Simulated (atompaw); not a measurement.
## silver: PAW (atompaw) pseudisation with PBEsol, scalar-relativistic reference atom.

silver, PAW, made with atompaw 4.2.0.5 (PBEsol, scalar-relativistic). Core [Kr], reference 4d10 5s0.5 5p0 (charge +0.5). Waves: 5s (bound): rc 1.90 bohr; 5s channel at 0.1 Ry: rc 3.00 bohr; 5p (bound, empty): rc 3.00 bohr; 5p channel at 0.15 Ry: rc 3.00 bohr; 4d (bound): rc 1.50 bohr; 4d channel at 0.2 Ry: rc 1.50 bohr. Local part: troulliermartins scheme with l = 3 at 0.5 Ry, radius 2.80 bohr. Core correction: smooth core density matched at 2.90 bohr. Augmentation charge: sinc compensation charge, radius 2.25 bohr; PAW radius 3.00 bohr; waves and projectors: custom rrkj gramschmidtortho.

All-electron outer shells of the reference configuration (PBEsol, scalar-relativistic, ld1.x):

| shell | level (eV) | outermost node (bohr) | outermost maximum (bohr) |
| --- | --- | --- | --- |
| 4p | -62.46 | 0.44 | 0.87 |
| 4d | -11.38 | 0.43 | 1.04 |
| 5s | -7.71 | 1.11 | 2.43 |
| 5p | -3.25 | 1.25 | 3.28 |

Task: Does the generator finish with these settings?

Result: No. atompaw 4.2.0.5 stopped with "atompaw: The overlap operator has at least one negative eigenvalue!": the overlap operator built from these waves and projectors is not positive definite.

Time and hardware: the atompaw run behind this lasted 2.6 s of wall time on one thread (processor not recorded).
